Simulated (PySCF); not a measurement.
The PySCF input:
```python
from pyscf import gto, scf, dft

mol = gto.Mole()
mol.atom = '''
    O     0.44102955    1.19748662    0.47680953
    C     0.16163575    0.06201656    0.02088216
    N     0.95199448   -0.88773121   -0.38661403
    C    -1.33545762   -0.32173137   -0.09676049
    H    -1.85084567    0.40012995   -0.73220856
    H    -1.43095332   -1.31866720   -0.52101978
    H    -1.79883849   -0.29696355    0.89081905
    H     1.93137104   -0.59198498   -0.29049862
'''
mol.basis = '6-31+g*'
mol.charge = -1
mol.verbose = 4
mol.build()

mf = dft.RKS(mol)
mf.xc = 'camb3lyp'
mf = mf.density_fit(auxbasis='def2-universal-jkfit')
mf.kernel()
mf.analyze()
```

Task: Give the total energy at the level DF-CAMB3LYP/6-31+G* in PySCF.

Result: -208.5399 Eh

Task: What HOMO energy does DF-CAMB3LYP/6-31+G* give?

Result: -2.07 eV

Task: Estimate the nuclear repulsion energy that DF-CAMB3LYP/6-31+G* returns for this input.

Result: 113.0465 Eh
